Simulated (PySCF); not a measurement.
Species: `FC[C@@H]1COC[C@H](C(F)F)C1`. The columns A, B, C and D hold Mulliken, IAO, Hirshfeld and ESP-fitted charges (e) of one PBE0/pcSseg-1 density (PySCF), in a shuffled order. Coordinates in Å (GFN2-xTB); the density's dipole moment is (1.51, 0.08, -0.03) D.

```csv
atom,x,y,z,A,B,C,D
F1,2.701,1.644,1.110,-0.340,-0.329,-0.206,-0.117
C2,2.563,0.603,0.225,+0.271,+0.045,-0.109,+0.028
C3,1.242,-0.119,0.466,-0.429,-0.138,+0.109,-0.040
C4,1.112,-1.339,-0.456,+0.140,-0.056,-0.077,+0.004
O5,-0.104,-2.013,-0.251,-0.508,-0.389,-0.358,-0.143
C6,-1.216,-1.198,-0.529,+0.145,-0.060,+0.041,-0.005
C7,-1.250,0.032,0.393,-0.416,-0.160,-0.120,-0.051
C8,-2.450,0.915,0.079,+0.594,+0.447,+0.210,+0.152
F9,-3.613,0.256,0.298,-0.304,-0.307,-0.198,-0.104
F10,-2.465,1.280,-1.227,-0.305,-0.309,-0.192,-0.097
C11,0.053,0.817,0.230,-0.142,-0.267,-0.219,-0.077
H12,3.418,-0.062,0.385,+0.109,+0.138,+0.108,+0.046
H13,2.610,1.036,-0.779,+0.096,+0.134,+0.113,+0.043
H14,1.219,-0.464,1.505,+0.134,+0.141,+0.083,+0.040
H15,1.193,-1.014,-1.506,+0.090,+0.110,+0.080,+0.033
H16,1.896,-2.070,-0.249,+0.123,+0.151,+0.110,+0.048
H17,-2.097,-1.823,-0.373,+0.134,+0.161,+0.108,+0.046
H18,-1.190,-0.865,-1.578,+0.105,+0.121,+0.089,+0.029
H19,-1.354,-0.310,1.428,+0.143,+0.150,+0.119,+0.045
H20,-2.471,1.839,0.679,+0.095,+0.139,+0.118,+0.048
H21,0.091,1.651,0.933,+0.142,+0.144,+0.086,+0.038
H22,0.102,1.222,-0.785,+0.124,+0.133,+0.107,+0.033
```

Task: Which column most likely holds the ESP-fitted charges?

Result: C. Σ q r misses the density's dipole by 0.01 D (C), 0.67 D (D), 0.80 D (B), 1.78 D (A). Charges fitted to the outside potential are the only set here that is tied to the molecule's multipoles.

Task: And the Hirshfeld charges?

Result: D. The mean sizes are 0.058 e (D), 0.135 e (C), 0.183 e (B), 0.222 e (A), and Hirshfeld charges are commonly the smallest of these schemes.

As computed, A = Mulliken, B = IAO, C = ESP-fitted, D = Hirshfeld. Hydrogens on carbon: Mulliken +0.09 to +0.14, IAO +0.11 to +0.16, ESP-fitted +0.08 to +0.12, Hirshfeld +0.03 to +0.05 e.

The Mulliken scheme gives each basis function's population to the atom it is centred on and halves the overlap population of two atoms between them. The ESP scheme fits charges at the nuclei, held to the total charge, to the electrostatic potential on points at 1.4 to 2.0 times the van der Waals radii.

Isolated species at its GFN2-xTB geometry (one conformer only).

The run behind these numbers computed NMR shieldings as well. Hardware: one thread, Arm Neoverse V1, no GPU, on a shared host. Cost: 53 s.
